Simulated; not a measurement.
Mulliken charges of CH6GeSSi (`[SiH3][C](=S)[GeH3]`) from PBE/def2-TZVPP (PBE0-D4/def2-TZVP geometry).

```csv
atom,x (Å),y (Å),z (Å),charge (e)
Si1,-0.572,1.149,-1.117,0.232
C2,0.318,-0.396,-0.493,-0.075
S3,1.065,-1.322,-1.590,-0.155
Ge4,0.393,-0.925,1.410,0.114
H5,-1.539,0.746,-2.167,-0.033
H6,-1.292,1.832,-0.009,-0.057
H7,0.443,2.073,-1.684,-0.035
H8,-0.165,-2.350,1.525,0.009
H9,-0.432,0.040,2.279,-0.009
H10,1.864,-0.898,1.850,0.009
```

By hand: the dipole of these point charges (1 e Å = 4.8032 D).

Σ q r = (-0.149, 0.165, 0.326) e Å, of length 0.395 e Å = 1.90 D.

How does the dipole of the full density compare? (An estimate is asked.)

Computed: (-0.104, 0.121, 0.185) e Å, 1.17 D; the point charges give 1.62 times that, at 7° from its direction.

Point charges leave out the atoms' own dipoles, such as those of lone pairs, and Mulliken's split depends on the basis, so the two needn't agree.

Wall times of runs on this molecule (10 atoms): PBE0-D4/def2-TZVPP single point, 4 s; PBE0-D4/def2-TZVP relaxation, 23 s. They ran on 4 threads of Arm Neoverse V1. The hosts were shared, so the times are rough. The program was a development build.
